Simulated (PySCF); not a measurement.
Molecule: SMILES Nc1ccc(Br)cc1, C6H6BrN.

Bonds (- single, = double, # triple, : aromatic): N1-C2 1.377 Å, C2:C3 1.406 Å, C3:C4 1.390 Å, C4:C5 1.394 Å, C5-Br6 1.889 Å, C5:C7 1.393 Å, C7:C8 1.390 Å, C8:C2 1.406 Å. N1 carries H9, H10; C3 carries H11; C4 carries H12; C7 carries H13; C8 carries H14.

Geometry PBE0-D3(BJ)/def2-SVP throughout; GIAO in PySCF 2.14, gas phase, one conformer, non-relativistic; equivalent atoms averaged; basis pcSseg-1.

(1) How do the shifts δ (against NH3, TMS, HBr at the same level) depend on the functional? (ppm; last column core-seconds on shared hosts with different chips, so compare them loosely; the GGAs took longer than the global hybrids here, which isn't the general rule, and the cause wasn't traced)

(2) Which nucleus moves most, in ppm?

## Answers

(1) 
```csv
functional,kind,N1,C2,C4/C7,C5,C3/C8,Br6,H12/H13,H11/H14,H9/H10,core-s
LDA,LDA,89.2,151.1,140.4,132.7,120.5,633.4,7.14,6.39,3.06,31
PBE,GGA,82.9,146.2,135.3,126.7,115.5,574.3,7.05,6.29,3.00,56
BLYP,GGA,83.6,148.3,136.3,129.0,115.9,569.8,6.94,6.18,2.94,56
KT3,GGA,75.8,137.4,126.3,117.1,107.3,530.5,6.88,6.16,2.97,53
B97-D,GGA,77.9,142.8,131.4,124.1,112.0,545.2,6.98,6.22,3.01,55
PBE0,global hybrid,75.6,150.1,138.9,127.0,117.6,508.5,7.26,6.47,3.07,26
B97-2,global hybrid,73.5,147.0,135.7,124.9,115.0,500.5,7.19,6.40,3.06,35
CAM-B3LYP,range-separated hybrid,74.6,155.9,143.4,130.1,120.3,500.0,7.26,6.45,3.01,55
wB97X-D,range-separated hybrid,70.7,152.7,140.9,126.8,118.3,489.1,7.32,6.50,3.05,34
```

(2) Br6 (bromine bonded to C): from 489.1 ppm with wB97X-D to 633.4 ppm with LDA. The smallest spread is 0.13 ppm, at H9/H10. Proton shifts span only some 12 ppm, so a few tenths of a ppm matter as much there as several ppm in carbon.

Relativistic effects, spin–orbit coupling among them, are left out; they matter for Br and for the light atoms bonded to it.
